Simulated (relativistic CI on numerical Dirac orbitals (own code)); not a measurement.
# Energy levels of Bk47+

Method of calculation: Dirac-Coulomb-Breit CI, separate exchange-only KLI orbitals for each configuration, QED by a radiative potential, unscaled Slater integrals (own radial code, finite nucleus).

Configuration list (outside the closed core [Ar] 3d10): 4s2 4p6 4d10 4f4, 4s2 4p6 4d9 4f5, 4s2 4p6 4d10 4f3 5s, 4s2 4p5 4d10 4f5, 4s2 4p6 4d10 4f3 5p, 4s2 4p6 4d10 4f2 5s2, 4s 4p6 4d10 4f5, 4s2 4p6 4d10 4f2 5s 5p, 4s2 4p6 4d10 4f3 5d, 4s2 4p6 4d9 4f4 5s, 4s2 4p6 4d10 4f2 5p2, 4s2 4p6 4d10 4f2 5s 5d, 4s2 4p6 4d9 4f3 5s2, 4s2 4p6 4d10 4f3 5f, 4s2 4p6 4d10 4f2 5p 5d, 4p6 4d10 4f6, 4s2 4p6 4d10 4f3 5g, 4s2 4p6 4d10 4f3 6s, 4s2 4p6 4d10 4f3 6p, 4s2 4p6 4d10 4f3 6d. Levels of other configurations are missing.

The lowest level is 4s2 4p6 4d10 4f4 5I_4, with 43 % of that term; Hund's rules for 4s2 4p6 4d10 4f4 give 5I with J = 4, in agreement.

```csv
No.,Configuration,Term,J,E (cm⁻¹),%,Next component (%),Lifetime (s),jj configuration (%)
1,4s2 4p6 4d10 4f4,5I,4,0,43,38 3H,,4f5/2^4 (93)
2,4s2 4p6 4d10 4f4,3F,2,52095,37,18 3D,1.80e+01,4f5/2^4 (98)
3,4s2 4p6 4d10 4f4,5I,5,123354,72,23 3H,1.40e-05,4f5/2^3 4f7/2 (95)
4,4s2 4p6 4d10 4f4,5I,4,154938,33,21 3G,1.62e-05,4f5/2^3 4f7/2 (91)
5,4s2 4p6 4d10 4f4,3P,0,158237,57,32 5D,1.07e-01,4f5/2^4 (95)
6,4s2 4p6 4d10 4f4,5F,1,165531,61,33 3D,3.22e-05,4f5/2^3 4f7/2 (98)
7,4s2 4p6 4d10 4f4,3K,6,165563,41,35 5I,5.30e-04,4f5/2^3 4f7/2 (88)
8,4s2 4p6 4d10 4f4,3K,7,175306,36,35 3L,6.49e-02,4f5/2^3 4f7/2 (94)
9,4s2 4p6 4d10 4f4,3G,3,179498,44,26 5F,3.95e-05,4f5/2^3 4f7/2 (98)
10,4s2 4p6 4d10 4f4,3M,8,181591,31,25 1L,4.47e-01,4f5/2^3 4f7/2 (96)
11,4s2 4p6 4d10 4f4,5G,2,183190,41,15 3F,3.26e-05,4f5/2^3 4f7/2 (98)
12,4s2 4p6 4d10 4f4,5G,3,189762,40,29 3F,1.33e-05,4f5/2^3 4f7/2 (98)
13,4s2 4p6 4d10 4f4,3P,2,199075,30,23 5S,7.94e-05,4f5/2^3 4f7/2 (94)
14,4s2 4p6 4d10 4f4,3G,5,218450,25,23 3I,9.90e-05,4f5/2^3 4f7/2 (92)
15,4s2 4p6 4d10 4f4,3F,4,248457,26,20 1G,1.21e-04,4f5/2^3 4f7/2 (88)
16,4s2 4p6 4d10 4f4,5D,1,272028,64,36 3P,2.21e-05,4f5/2^3 4f7/2 (96)
17,4s2 4p6 4d10 4f4,5I,6,276459,54,30 3K,7.32e-06,4f5/2^2 4f7/2^2 (90)
18,4s2 4p6 4d10 4f4,5G,4,285152,25,17 3H,5.13e-05,4f5/2^3 4f7/2 (75)
19,4s2 4p6 4d10 4f4,3H,6,295775,32,23 3K,1.14e-04,4f5/2^3 4f7/2 (86)
20,4s2 4p6 4d10 4f4,5I,7,298731,51,36 3L,1.34e-05,4f5/2^2 4f7/2^2 (89)
21,4s2 4p6 4d10 4f4,5G,5,307784,27,26 3G,6.05e-05,4f5/2^3 4f7/2 (63)
22,4s2 4p6 4d10 4f4,3M,8,310618,39,32 5I,1.55e-05,4f5/2^2 4f7/2^2 (92)
23,4s2 4p6 4d10 4f4,5D,2,311764,37,13 3F,3.86e-05,4f5/2^3 4f7/2 (60)
24,4s2 4p6 4d10 4f4,5D,3,313938,28,22 3F,6.42e-05,4f5/2^3 4f7/2 (69)
25,4s2 4p6 4d10 4f4,3H,4,319072,28,20 5G,6.51e-06,4f5/2^2 4f7/2^2 (94)
26,4s2 4p6 4d10 4f4,3I,5,324527,19,16 3H,9.55e-06,4f5/2^2 4f7/2^2 (87)
27,4s2 4p6 4d10 4f4,5F,2,327236,52,33 1D,8.50e-06,4f5/2^2 4f7/2^2 (95)
28,4s2 4p6 4d10 4f4,3G,3,329948,45,27 5F,9.56e-06,4f5/2^2 4f7/2^2 (96)
29,4s2 4p6 4d10 4f4,3P,1,338760,62,24 5F,1.24e-05,4f5/2^2 4f7/2^2 (97)
30,4s2 4p6 4d10 4f4,3M,9,344262,72,28 3L,1.93e-05,4f5/2^2 4f7/2^2 (100)
```

Energies count from the lowest computed level; lifetimes are radiative, by E1, M1, E2, M2 decay to levels of this space only. Filled j subshells are mostly left out of the jj labels.

The mean weight of the leading LS term, summed over parents, in these 30 levels is 42 %, and that of the leading jj configuration (from the same eigenvectors) 90 %, so jj coupling describes them better and the LS labels are nominal.

At this charge energies of transitions that change n are usually good to better than 1 %, and those within a shell (Δn = 0) to a few per cent.

LS names give the leading component of a level, which can be under half, so a name can repeat, a term be missing and a line seem to break the LS rules.

The calculation behind this took 11 s on one thread (processor not recorded).
